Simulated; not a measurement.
`[CH3][Ti]([CH3])([Cl])[Cl]`, charge 0, multiplicity 1.

Problem. Give a relaxed structure at PBE0-D4/def2-TZVP (the Gaussian-basis code of the program). (An estimate is asked.)

Solution. The program gave:
Z-matrix (Å, degrees):
```
C
Ti 1 2.034
H 1 1.094 2 109.2
H 1 1.094 2 109.2 3 120.4
H 1 1.095 2 109.1 3 -119.8
C 2 2.034 1 104.0 3 -60.2
Cl 2 2.193 1 108.3 3 54.9
Cl 2 2.193 1 108.3 3 -175.3
H 6 1.094 2 109.2 1 -60.3
H 6 1.095 2 109.1 1 179.9
H 6 1.094 2 109.2 1 60.2
```
Point group C2v.
This is one stationary point; other conformers may exist.

Wall-clock time of a run on this molecule: PBE0-D4/def2-TZVP vibrational analysis, 2.2 min. It ran on 4 threads of Intel Xeon 6975P-C. Shared host; development build.
